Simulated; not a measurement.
Calculated with an electronic-structure code (gas phase, PBE0-D4/def2-TZVP geometries, no zero-point term in ΔE). CCSD(T)/CBS adds triple-zeta CCSD(T) − MP2 to the extrapolated MP2 energy (def2 sets, frozen cores). DFT in def2-TZVPP. B3LYP here is the variant with VWN-RPA as its local correlation; programs differ in this. Elements past krypton have def2 core potentials. For I, In outer-core shells are correlated without core-valence functions, which leaves a few kJ/mol of doubt a bond. Each species was taken in one conformer, which may not be the lowest. Close contacts that the SMILES don't draw, and that count in the energies: H···B 1.43 Å in `IB1BC1`.

Reaction (redistribution): `[Cl][In]([Cl])[I]` + `NB1BC1` → `[NH2][In]([Cl])[Cl]` + `IB1BC1`

Q: Is it downhill or uphill in electronic energy at CCSD(T)/CBS, and by how much? (Estimate.)

A: the program gave: Uphill: ΔE = +160.8 kJ/mol.

Q: What do these levels give: B97M-V, PBE0-D4, B3LYP-D4, ωB97X-V, B2PLYP, PBE-QIDH, revPBE, r2SCAN, r2SCANh, HF/def2-SVP, CCSD/def2-TZVPP, MP2/CBS(def2)? (An estimate is asked.)

A: The calculation gave: B97M-V 171.1, PBE0-D4 170.7, B3LYP-D4 179.3, ωB97X-V 168.7, B2PLYP 169.0, PBE-QIDH 164.3, revPBE 164.1, r2SCAN 169.5, r2SCANh 171.4, HF/def2-SVP 221.7, CCSD/def2-TZVPP 163.3, MP2/CBS(def2) 152.2 kJ/mol.

Largest T1 diagnostic among the species: 0.013.

From PBE to PBE0 (25 % exact exchange), in def2-TZVPP and without D4, ΔE moves by +5.8 kJ/mol. In def2-TZVPP, CCSD(T) changes the Hartree–Fock value by −45.0 kJ/mol (the triples alone add −6.5 kJ/mol) and MP2 changes it by −53.6 kJ/mol.

Wall-clock times of runs on species here (4 to 9 atoms): PBE0-D4/def2-TZVPP single point (4 runs), 2.2 to 4.7 s each; B3LYP-D4/def2-TZVPP single point (4 runs), 3.6 to 7.5 s each; PBE0-D4/def2-TZVP relaxation (4 runs), 19 to 40 s each; PBE0-D4/def2-TZVP vibrational analysis (4 runs), 71 s to 2.7 min each. They ran on 2 to 4 threads of Arm Neoverse V1 or Arm Neoverse V2 (where recorded). Some hosts were shared with other jobs. The program was a development build.
